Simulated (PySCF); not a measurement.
Simulated Cl 2p region for `C[O](C)->[Zn]([Cl])([Cl])<-[O](C)C` (ZnCl2(OMe2)2), binding energy against the vacuum level.

Every computed line was given a Gaussian of 0.8 eV full width at half maximum and an area set by the number of equivalent atoms (split 2:1 within a doublet); the highest printed point is 100. Level of theory: delta-SCF UKS SCAN, pcX-2 on the ionised atom (unc-x2c-TZVPall on a metal), pcseg-1 elsewhere, spin-free X2C in PySCF.

(binding energy (eV), intensity): (203.0, 0), (203.1, 1), (203.2, 2), (203.3, 3), (203.4, 7), (203.5, 13), (203.6, 23), (203.7, 37), (203.8, 53), (203.9, 71), (204.0, 87), (204.1, 97), (204.2, 100), (204.3, 94), (204.4, 81), (204.5, 64), (204.6, 47), (204.7, 31), (204.8, 20), (204.9, 12), (205.0, 8), (205.1, 7), (205.2, 10), (205.3, 15), (205.4, 22), (205.5, 31), (205.6, 39), (205.7, 46), (205.8, 50), (205.9, 49), (206.0, 44), (206.1, 37), (206.2, 28), (206.3, 20), (206.4, 13), (206.5, 7), (206.6, 4), (206.7, 2), (206.8, 1), (206.9, 0), (207.0, 0)

Question: Count the maxima, the lines and the sites behind this envelope.

Answer: The curve has 2 maxima (at 204.2 and 205.8 eV). Under it lie 2 lines from 1 inequivalent chlorine site, drawn as a 2p3/2, 2p1/2 pair.

Question: Decompose the envelope and assign each component. Bonds: Zn1–Cl2, Zn1–Cl3, Zn1–O4, Zn1–O13, O4–C5, O4–C6, O13–C14, O13–C15. Hydrogens: H7, H8, H9 on C5; H10, H11, H12 on C6; H16, H17, H18 on C14; H19, H20, H21 on C15.

Answer: 
| position (eV) | relative area | line | atoms | environment |
| --- | --- | --- | --- | --- |
| 204.18 | 1.33 | Cl 2p3/2 | Cl2/Cl3 | chlorine bonded to Zn |
| 205.83 | 0.67 | Cl 2p1/2 | Cl2/Cl3 | chlorine bonded to Zn |

Question: What are the centre and the root-mean-square width of the whole band?

Answer: The area-weighted mean of the lines is 204.73 eV. Their own spread about it is 0.78 eV (rms) and each Gaussian has σ = 0.8/2.355 = 0.34 eV; the variances add, which gives 0.85 eV.

No satellites, vibrations or lifetime broadening are included. The first atom of each set that the bonding makes equivalent was ionised and stands for the set. The 2p values aren't plain energy differences: one relaxed spin-free 2p hole is combined with a matrix within the shell (ground-state 2p orbital-energy differences and spin–orbit coupling). 2p3/2, the mean of its two sublevels, lies a third of the splitting below the shell's mean and 2p1/2 two thirds above it; the statistical areas are 2:1. 2p1/2 minus 2p3/2 (ligand field included): Cl 1.65 eV. Isolated species at its PBE0-D3(BJ)/def2-SVP geometry, gas phase. Metal 2p energies of this one-determinant scheme are less reliable than its 1s energies.

Cost: the PySCF run behind this (21 atoms in its input) took 2.2 min of wall time on 2 threads of Intel Xeon Platinum 8259CL, with a peak memory of 1.3 GiB. The host was shared with other jobs.
